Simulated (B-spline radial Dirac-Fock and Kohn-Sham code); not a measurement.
# Kohn-Sham estimates against Dirac-Fock for the levels of Th

System: the free thorium atom in the configuration [Rn] 6d2 7s2.

The density-functional columns are spherical, spin-unpolarised Dirac-Kohn-Sham results without Breit or QED terms: −ε is minus the orbital energy of the initial state and ΔSCF the difference of two total energies, and "half-occupied" is minus the orbital energy with half an electron removed (Slater transition state). The reference in the last column comes from Dirac-Fock (average of configuration) total-energy differences with a finite nucleus, the Breit interaction including its frequency dependence, and self-energy and vacuum-polarisation corrections. All numbers are from a radial B-spline solver, in eV; a selection of levels is shown. For the 1s level of heavy atoms much of the gap between ΔSCF and the reference is the Breit and QED part, -681.2 eV here; for other levels the error of the functional can be larger.

```
level   PBE0 −ε    LDA −ε  LDA half-occupied    PBE −ε  PBE ΔSCF  Dirac-Fock
   1s  109857.2  109582.9           110326.8  109664.2  110409.5    109650.9
   2s   20397.1   20302.0            20443.8   20315.1   20456.6     20486.3
2p1/2   19660.8   19586.6            19772.1   19593.1   19778.8     19701.3
2p3/2   16227.0   16157.6            16303.5   16160.6   16306.4     16308.7
   3s    5132.3    5087.0             5130.0    5090.6    5133.5      5200.1
3p1/2    4795.0    4757.0             4803.6    4758.6    4805.2      4846.3
3p3/2    4006.4    3971.8             4012.0    3972.4    4012.6      4062.3
3d3/2    3463.8    3435.6             3484.3    3435.5    3484.3      3501.6
3d5/2    3302.2    3274.3             3320.8    3274.2    3320.7      3343.0
   4s    1301.8    1277.7             1296.9    1279.5    1298.8      1344.9
4p1/2    1150.0    1129.2             1148.6    1130.2    1149.5      1186.1
4p3/2     946.1     926.6              944.2     927.6     945.2       982.3
4d3/2     701.5     686.4              704.1     686.6     704.4       727.5
4d5/2     663.7     648.9              666.1     649.2     666.4       689.9
4f5/2     342.6     333.5              351.2     333.2     351.0       353.4
4f7/2     333.0     323.9              341.5     323.6     341.2       344.2
   5s     290.5     281.6              291.3     281.5     291.3       307.0
5p1/2     232.0     224.8              234.2     224.6     234.0       244.3
5p3/2     185.3     178.1              186.6     178.2     186.7       198.1
5d3/2     98.56     94.60              102.3     94.50     102.2       103.0
5d5/2     91.65     87.73              95.19     87.67     95.16       96.13
   6s     48.79     45.84              50.79     45.56     50.53       53.65
6p1/2     31.35     29.39              33.96     29.14     33.73       33.56
6p3/2     23.30     21.45              25.63     21.32     25.53       25.46
   6d      2.61      3.22               6.29      3.09      6.19        5.18
   7s      5.05      4.56               7.05      4.41      6.88        5.41
```

Q: Order the estimates of the K (1s) level by their distance from the Dirac-Fock value, nearest first.
A. PBE ΔSCF
B. LDA half-occupied
C. PBE −ε
D. LDA −ε
E. PBE0 −ε

A: C (13.3 eV), D (68.0 eV), E (206.3 eV), B (675.8 eV), A (758.5 eV).

An eigenvalue near the reference for a deep level is a cancellation of errors: it lacks relaxation, carries self-interaction and omits Breit and QED terms.

Values without a named source are computed, but for edge energies of neutral atoms, which are taken from tables.
